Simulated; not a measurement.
Results of a calculation; reference values are marked as such.
All-electron atom: Ra I in [Rn] 7s2.

Code: a radial shooting solver on a logarithmic mesh with Libxc functionals. Model: non-relativistic Kohn-Sham, exchange-only B88, spin-polarised, spherical densities, point nucleus; relativity is left out, which matters for an element this heavy.

Energy parts (hartree):
part                   energy
total             -23094.3444
kinetic            23094.3444
electron-nucleus  -54830.7651
Hartree             9043.4307
exchange            -401.3545

Orbitals (lengths in bohr, moments of r in powers of bohr; <r^-3> diverges for s and p1/2):
orbital  occ.  eigenvalue (hartree)  <r^-3>       <r^4>      <r>
1s          2             -3365.071       -   3.923e-07  0.01719
2s          2             -577.3846       -  0.00006189  0.07207
2p          6             -557.6634   24480  0.00003846  0.06081
3s          2             -142.6553       -    0.002023   0.1802
3p          6             -133.1094    5480    0.001764   0.1710
3d         10             -115.2733   991.4    0.001139   0.1485
4s          2             -34.51972       -     0.04083   0.3881
4p          6             -30.19781    1376     0.04255   0.3886
4d         10             -22.16600   226.2     0.04585   0.3874
4f         14             -11.12177   55.90     0.05242   0.3806
5s          2              -7.09963       -      0.7958   0.8207
5p          6              -5.50443   303.4       1.001   0.8627
5d         10              -2.77406   39.57       1.867   0.9855
6s          2              -1.00995       -       22.77    1.882
6p          6              -0.59616   44.42       41.42    2.153
7s          2              -0.08920       -        1653    5.359

The highest occupied level is 7s at -2.427 eV. The electron density at the nucleus is 4.911e+05 e/bohr^3. Virial ratio -V/T = 2.00000.

The calculation behind this took 0.27 s of wall time on one thread (processor not recorded).
